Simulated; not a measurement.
Values are calculated unless marked as measured or tabulated.
Species: Sc IV. Configuration: [He] 2s2 2p5.75 3s2 3p6 4f0.25 (fractional occupations, a model configuration).

Level of theory: non-relativistic Kohn-Sham, r2SCAN, spin-unpolarised, spherical densities, point nucleus; meta-GGA in the generalised Kohn-Sham scheme (a radial shooting solver on a logarithmic mesh with Libxc functionals).

Energy parts (eV):
| part | energy |
|---|---|
| total | -20546.537 |
| kinetic | 20529.019 |
| electron-nucleus | -47937.576 |
| Hartree | 7883.319 |
| exchange-correlation | -1021.300 |

Orbitals (lengths in bohr, moments of r in powers of bohr; <r^-3> diverges for s and p1/2):
[
 {"orbital": "1s", "occ.": "2", "eigenvalue (eV)": "-4439.517", "<r^-3>": "-", "<r^2>": "0.007274"},
 {"orbital": "2s", "occ.": "2", "eigenvalue (eV)": "-521.0386", "<r^-3>": "-", "<r^2>": "0.1395"},
 {"orbital": "2p", "occ.": "5.75", "eigenvalue (eV)": "-437.7390", "<r^-3>": "221.1", "<r^2>": "0.1157"},
 {"orbital": "3s", "occ.": "2", "eigenvalue (eV)": "-92.0310", "<r^-3>": "-", "<r^2>": "1.259"},
 {"orbital": "3p", "occ.": "6", "eigenvalue (eV)": "-69.5971", "<r^-3>": "26.47", "<r^2>": "1.430"},
 {"orbital": "3d", "occ.": "0", "eigenvalue (eV)": "-35.2714", "<r^-3>": "2.312", "<r^2>": "1.998"},
 {"orbital": "4s", "occ.": "0", "eigenvalue (eV)": "-24.7412", "<r^-3>": "-", "<r^2>": "8.972"},
 {"orbital": "4f", "occ.": "0.25", "eigenvalue (eV)": "-9.6049", "<r^-3>": "0.01663", "<r^2>": "29.96"}
]

The highest occupied level is 4f at -9.605 eV. The configuration is held as typed, so some empty levels lie below it. The density falls to 0.001 e/bohr^3 at r = 2.74 bohr. Summed over all electrons, <r^2> = 19.55 bohr^2, which gives a Langevin (diamagnetic) susceptibility term of -15.5 x 10^-6 cm^3/mol. The electron density at the nucleus is 6191 e/bohr^3. Virial ratio -V/T = 2.00085.

The calculation behind this took 0.06 s (wall time) on one thread (processor not recorded).
